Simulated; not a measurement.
Molecule: C4H14Si2, net charge 0, singlet state. 
Coordinates optimised at B3LYP-D3(BJ)/def2-TZVP:
```xyz
20

C     -2.2937     0.8242    -0.7750
Si    -0.8019     0.0407     0.0566
C     -0.7062     0.6185     1.8411
C     -0.9671    -1.8294     0.0035
C      0.7578     0.5656    -0.8645
Si     2.3845    -0.0893    -0.2111
H     -2.2255     1.9146    -0.7622
H     -2.3757     0.5085    -1.8177
H     -3.2201     0.5429    -0.2683
H     -1.6233     0.3683     2.3796
H      0.1279     0.1532     2.3702
H     -0.5720     1.7013     1.8996
H     -0.1340    -2.3210     0.5099
H     -0.9909    -2.1953    -1.0258
H     -1.8901    -2.1513     0.4914
H      0.6614     0.2585    -1.9114
H      0.8065     1.6598    -0.8670
H      2.4026    -1.5726    -0.2371
H      3.5310     0.3946    -1.0204
H      2.6010     0.3452     1.1908
```

Dipole moments at this geometry, in debye (magnitudes).

```json
[
 {"level": "BLYP/def2-TZVPD", "program": "unnamed code", "dipole (D)": "1.00"},
 {"level": "PBE0/def2-TZVPD", "program": "unnamed code", "dipole (D)": "[?]"},
 {"level": "BHLYP/def2-TZVPD", "program": "unnamed code", "dipole (D)": "0.95"},
 {"level": "r2SCAN0/def2-TZVPD", "program": "unnamed code", "dipole (D)": "1.01"},
 {"level": "wB97X-V/def2-TZVPD", "program": "unnamed code", "dipole (D)": "0.97"},
 {"level": "CCSD(T)/aug-cc-pV(D+d)Z", "program": "unnamed code", "dipole (D)": "[?]"}
]
```

### Question
Complete the blanks.

### Answer

- PBE0/def2-TZVPD, dipole (D): 1.01
- CCSD(T)/aug-cc-pV(D+d)Z, dipole (D): 0.95
